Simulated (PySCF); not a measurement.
**Structure revision by computed shifts**

A compound C₃H₃F₃O₂ gives the data below (simulated from a calculation) and was assigned the structure `FC(F)O[C@@H]1O[C@@H]1F`.

13C{1H} NMR (computed): δ 165.0 (C), 124.6 (C), 55.6 (CH3).

1H NMR (400 MHz, computed): δ 4.09 (s, 3H).

PySCF 2.14 calculation with geometry from GFN2-xTB and shieldings: GIAO PBE0/pcSseg-1; non-relativistic, a single conformation, equivalent nuclei averaged, no solvent.

Referencing at the same level of theory: 1H and 13C vs TMS.

Question: Compare with the shifts computed for the proposed structure, pairing carbons in order of shift.

Answer: Structure with atom numbers: `[F:1][CH:2]([F:3])[O:4][C@@H:5]1[O:6][C@@H:7]1[F:8]`. Each H is labelled by its parent atom.

| atom | computed for proposal | given list | difference |
| --- | --- | --- | --- |
| C2 | 119.3 | 165.0 | -45.7 |
| C7 | 90.1 | 124.6 | -34.5 |
| C5 | 77.0 | 55.6 | +21.4 |

The rms difference is 35.3 ppm and the largest -45.7 ppm at C2 (sp3 CH bonded to 2 F and O). The carbon types in order of shift don't match either: CH, CH, CH for the proposal against C, C, CH3 in the data. The proposal doesn't fit.

Question: Which isomer fits?

Answer: `COC(=O)C(F)(F)F`.

- Carbon types of the structure: 2 × C, 1 × CH3, which accounts for all hydrogens.
- δC 165.0: ester carbonyl carbon; it is a carbonyl in resonance with an O or N lone pair, the region of acids, esters and amides.
- δC 124.6: CF3 carbon; 3 electronegative neighbours deshield it.
- δC 55.6: methyl carbon bonded to O; deshielded by the electronegative neighbour.
- δH 4.09: hydrogen on a methyl carbon bonded to O; its carbon carries O, hence the downfield position.

The data come from this structure; uniqueness wasn't tested.

Splittings by 19F in the carbon and heteronuclear signals aren't shown, as no couplings were computed. Shifts are as computed. Against solution values, carbons near 30 ppm lie about +3 ppm off and those near 130 ppm about +5 ppm. Of 1211 compounds with measured shifts, 218 miss one by over three times the rms of a fit or turn the order of signals round; such compounds aren't used in these exercises.

Run times: of two timed runs behind this (PBE0/pcSseg-1 NMR shielding; inputs of 11 atoms), the shorter took 12 s of wall time and the longer 30 s, on one thread of Arm Neoverse N1 (where recorded). Some hosts were shared, so the times are rough.
